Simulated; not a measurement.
Values are calculated unless marked as measured or tabulated.
Species: Po. Configuration: [Hg] 6p4. Code: a radial shooting solver on a logarithmic mesh with Libxc functionals. Model: scalar-relativistic Kohn-Sham, r2SCAN, spin-polarised, spherical densities, finite nucleus; open shells are filled with parallel spins first (spin-orbit coupling, left out, can overturn this in heavy ions); meta-GGA in the generalised Kohn-Sham scheme; Fermi nuclear charge, rms radius 5.5628 fm.

Normalised radial functions P(r) = r R(r), r in bohr:

| r | 6p up | 6p down |
|---|---|---|
| 0.001743 | 0.0024 | 0.0024 |
| 0.002045 | 0.0032 | 0.0031 |
| 0.002381 | 0.0040 | 0.0040 |
| 0.002772 | 0.0052 | 0.0051 |
| 0.003227 | 0.0066 | 0.0065 |
| 0.003757 | 0.0084 | 0.0083 |
| 0.004409 | 0.0108 | 0.0107 |
| 0.005132 | 0.0137 | 0.0135 |
| 0.005975 | 0.0172 | 0.0170 |
| 0.006956 | 0.0216 | 0.0214 |
| 0.008162 | 0.0272 | 0.0269 |
| 0.009502 | 0.0336 | 0.0333 |
| 0.01106 | 0.0412 | 0.0408 |
| 0.01288 | 0.0499 | 0.0494 |
| 0.01499 | 0.0596 | 0.0590 |
| 0.01759 | 0.0705 | 0.0698 |
| 0.02048 | 0.0809 | 0.0801 |
| 0.02384 | 0.0903 | 0.0895 |
| 0.02776 | 0.0975 | 0.0966 |
| 0.03232 | 0.1006 | 0.0997 |
| 0.03792 | 0.0972 | 0.0963 |
| 0.04415 | 0.0854 | 0.0845 |
| 0.05139 | 0.0634 | 0.0628 |
| 0.05983 | 0.0308 | 0.0304 |
| 0.06965 | -0.0110 | -0.0109 |
| 0.08174 | -0.0601 | -0.0595 |
| 0.09516 | -0.1035 | -0.1025 |
| 0.1108 | -0.1334 | -0.1321 |
| 0.129 | -0.1388 | -0.1374 |
| 0.1501 | -0.1116 | -0.1105 |
| 0.1762 | -0.0468 | -0.0463 |
| 0.2051 | 0.0388 | 0.0385 |
| 0.2388 | 0.1265 | 0.1254 |
| 0.278 | 0.1883 | 0.1865 |
| 0.3236 | 0.1981 | 0.1961 |
| 0.3798 | 0.1381 | 0.1365 |
| 0.4421 | 0.0230 | 0.0224 |
| 0.5147 | -0.1188 | -0.1180 |
| 0.5992 | -0.2449 | -0.2427 |
| 0.6975 | -0.3128 | -0.3095 |
| 0.8186 | -0.2911 | -0.2871 |
| 0.9529 | -0.1788 | -0.1748 |
| 1.109 | 0.0008 | 0.0041 |
| 1.291 | 0.2102 | 0.2114 |
| 1.516 | 0.4192 | 0.4157 |
| 1.764 | 0.5720 | 0.5632 |
| 2.054 | 0.6589 | 0.6466 |
| 2.391 | 0.6758 | 0.6622 |
| 2.784 | 0.6304 | 0.6183 |
| 3.267 | 0.5330 | 0.5280 |
| 3.803 | 0.4158 | 0.4216 |
| 4.427 | 0.2962 | 0.3124 |
| 5.154 | 0.1912 | 0.2131 |
| 6 | 0.1110 | 0.1331 |
| 7.041 | 0.0552 | 0.0729 |
| 8.197 | 0.0250 | 0.0368 |
| 9.543 | 0.0098 | 0.0164 |

6p up: eigenvalue -6.479 eV, 4 radial nodes at r = 0.0671, 0.192, 0.454, 1.11 bohr, <r> = 2.77 bohr, 90 % of the charge inside 4.15 bohr. 6p down: eigenvalue -4.817 eV, 4 radial nodes at r = 0.0671, 0.192, 0.453, 1.11 bohr, <r> = 2.85 bohr, 90 % of the charge inside 4.33 bohr.

Run time: the run behind this needed 0.31 s of wall time on one thread (processor not recorded).
